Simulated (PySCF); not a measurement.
## Computed vibrations of [Ra(mal)]+

[Ra(mal)]+ (singlet). PySCF 2.14.0, RKS BP86, Ra CRENBL with ECP78, O def2-SVP, C def2-SVP, H def2-SVP; non-relativistic Hamiltonian with scalar-relativistic core potentials where named; density fitting; no spin-orbit coupling. Central differences of gradients.

```xyz
9

Ra    0.0000    0.0000   -0.6865
O     1.4649    0.0000    1.3353
O    -1.4649    0.0000    1.3353
C     1.2545    0.0000    2.6036
C    -1.2545    0.0000    2.6036
C     0.0000    0.0000    3.2515
H     2.1612    0.0000    3.2541
H    -2.1612    0.0000    3.2541
H     0.0000    0.0000    4.3517
```

Run from Python with OMP_NUM_THREADS=2. Where DIIS fails, smearing, a level shift and second-order steps follow.
It took 2 min on 2 threads of Arm Neoverse V2, with other jobs on the host.

What are the harmonic wavenumbers and infrared intensities?

Modes are labelled in C2v; negative numbers are unstable modes, those under 60 cm⁻¹ near the noise; a finer grid moves soft modes by up to 10 cm⁻¹.
| cm⁻¹ | km/mol | symmetry |
| --- | --- | --- |
| 102 | 20.8 | b1 |
| 184 | 10.2 | a1 |
| 237 | 0.0 | a2 |
| 266 | 6.2 | b2 |
| 348 | 57.1 | a1 |
| 395 | 25.7 | b1 |
| 478 | 29.4 | b2 |
| 799 | 12.9 | b1 |
| 885 | 5.9 | a1 |
| 970 | 2.3 | b1 |
| 983 | 13.9 | a1 |
| 1004 | 0.0 | a2 |
| 1116 | 0.0 | b2 |
| 1322 | 102.4 | b2 |
| 1358 | 113.2 | a1 |
| 1442 | 29.9 | b2 |
| 1512 | 327.2 | b2 |
| 1615 | 500.5 | a1 |
| 2975 | 47.4 | a1 |
| 2975 | 33.7 | b2 |
| 3135 | 0.1 | a1 |

Is this a minimum?

Yes. Ideal gas at 298.15 K and 1 bar: S = 348.4 J/(mol K), Cp = 95.1 J/(mol K), H − H(0 K) = 19.1 kJ/mol (rigid rotor, harmonic modes, spin degeneracy alone).
